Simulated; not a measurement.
Coulomb parameter of the 6d shell of neutral lawrencium in the model configuration [Rn] 5f14 6d0.5 7s1.5 7p1, as a second difference U = [E(n + 0.25) + E(n - 0.25) - 2 E(n)] / (0.25)^2 with all orbitals relaxed. "Bare": the charge of the atom changes with n. "Screened": the 7s shell takes up the change at fixed total charge, which measures U(6d,6d) + U(7s,7s) - 2 U(6d,7s). Calculated with a radial shooting solver on a logarithmic mesh with Libxc functionals: scalar-relativistic Kohn-Sham, BLYP, spin-unpolarised, spherical densities, point nucleus.

start: configuration [Rn] 5f14 6d0.5 7s1.5 7p1; E - E(n) (eV) 0.000
bare +0.25: configuration [Rn] 5f14 6d0.75 7s1.5 7p1; E - E(n) (eV) -0.489
bare -0.25: configuration [Rn] 5f14 6d0.25 7s1.5 7p1; E - E(n) (eV) 0.862
screened +0.25: configuration [Rn] 5f14 6d0.75 7s1.25 7p1; E - E(n) (eV) 0.929
screened -0.25: configuration [Rn] 5f14 6d0.25 7s1.75 7p1; E - E(n) (eV) -0.921

U(bare) = 5.970 eV, U(screened by 7s) = 0.135 eV, against the Slater integral F0(6d,6d) = 8.507 eV with frozen orbitals. The step up makes a negative ion, whose loosely bound charge lowers the bare value.

Run times: 5 timed runs behind this took 0.3 to 0.33 s of wall time each (median 0.31 s), on one thread (processor not recorded).
